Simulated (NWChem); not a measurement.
Species: GaH$_{3}$OF$_{2}$; SMILES of its parts O.[F][GaH][F]

```xyz
7

Ga    -0.2901     0.0004    -0.3370
H     -0.7770     0.0012    -1.8108
F     -0.3092    -1.4607     0.6788
F     -0.3044     1.4616     0.6788
O      1.8216    -0.0031    -0.0976
H      1.8612    -0.7824     0.4927
H      1.8638     0.7760     0.4927
```
Atoms are numbered in this order, from 1.

The geometry was optimised at B3LYP/6-31G* (spherical d).

**Question.** Give the principal values of the shielding tensors (ppm) of Ga1, F3, O5 from KT2/pcSseg-1, GIAO (NWChem), with their diamagnetic and paramagnetic parts as GIAO splits them.

**Answer.** 
```
atom     σ11     σ22     σ33  isotropic  diamagnetic  paramagnetic
----  ------  ------  ------  ---------  -----------  ------------
Ga1   1359.3  1591.2  1802.9     1584.5       2644.7       -1060.3
F3     211.0   316.0   410.3      312.4        477.9        -165.5
O5     220.7   283.1   291.9      265.2        384.1        -118.8
```
